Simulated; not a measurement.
Relaxation of a periodic cell of 14 atoms, Pt2S4N (surface 1T-PtS2 monolayer, adsorbate N2), to a largest force component of 0.03 eV/Å in at most 60 steps.

Level of theory: DFT PBEsol, scalar-relativistic, plane waves, PAW. Settings: cutoff 420 eV, k mesh 2x2x1, gaussian smearing 0.02 eV, no spin polarisation.

```xyz
14
Lattice="7.1400 0.0000 0.0000 -3.5700 6.1834 0.0000 0.0000 0.0000 13.9000" Properties=species:S:1:pos:R:3:forces:R:3
Pt 0.000 0.000 2.450 0.00 0.03 -0.07
S 1.785 1.031 3.900 0.84 0.22 -3.56
S 0.000 2.061 1.000 -0.02 -0.04 2.61
Pt -1.785 3.092 2.450 0.03 0.02 0.00
S 0.000 4.122 3.900 0.01 0.05 -2.65
S -1.785 5.153 1.000 -0.11 -0.03 2.58
Pt 3.570 0.000 2.450 0.00 0.06 -0.05
S 5.355 1.031 3.900 -0.60 0.11 -3.24
S 3.570 2.061 1.000 0.00 0.02 2.60
Pt 1.785 3.092 2.450 0.01 0.02 -0.03
S 3.570 4.122 3.900 -0.06 -0.19 -2.82
S 1.785 5.153 1.000 0.12 -0.02 2.56
N 0.000 1.042 5.720 0.80 -5.68 1.28
N 0.192 -0.091 5.820 -1.04 5.43 0.78
```

Question: Where does it end, and by what steps?

Answer: It converged. The force dipped under the threshold on the way, but the program's further checks kept it going. Limits of this set-up: slab without dipole correction, no dispersion correction for a molecule that may bind weakly. After 20 steps the energy has fallen by 3.835 eV; N14 moved furthest, 1.53 Å.

```
step  energy less start (eV)  largest force component (eV/Å)  accepted
   0                  0.0000                           5.680       yes
   1                 -2.9847                           1.450       yes
   2                 -3.6485                           0.938       yes
   3                 -3.7342                           0.267       yes
   4                 -3.7865                           0.137       yes
   5                 -3.8144                           0.117       yes
   6                 -3.8274                           0.028       yes
   7                 -3.8274                           0.028       yes
   8                 -3.8318                           0.164       yes
   9                 -3.8333                           0.237       yes
  10                 -3.8337                           0.295       yes
  11                 -3.8344                           0.236       yes
  12                 -3.8348                           0.018       yes
  13                 -3.8348                           0.018       yes
  14                 -3.8349                           0.014       yes
  15                 -3.8257                           1.369        no
  16                 -3.8347                           0.293        no
  17                 -3.8350                           0.085       yes
  18                 -3.8350                           0.101       yes
  19                 -3.8351                           0.027       yes
  20                 -3.8351                           0.028       yes
```

```xyz
14
Lattice="7.1400 0.0000 0.0000 -3.5700 6.1834 0.0000 0.0000 0.0000 13.9000" Properties=species:S:1:pos:R:3
Pt 0.009 0.033 2.230
S 1.795 1.063 3.430
S 0.009 2.094 1.030
Pt -1.775 3.125 2.231
S 0.009 4.156 3.431
S -1.777 5.185 1.029
Pt 3.579 0.033 2.228
S 5.363 1.063 3.430
S 3.579 2.095 1.030
Pt 1.794 3.125 2.231
S 3.579 4.155 3.431
S 1.795 5.185 1.029
N 0.028 0.767 6.840
N 0.052 -0.213 7.340
```

Whether the end is a true minimum wasn't checked by a vibrational analysis.

Time of the run: 110 s on 2 threads of Intel(R) Xeon(R) Platinum 8488C (Sapphire Rapids), on a shared host, peak memory 1 GiB.
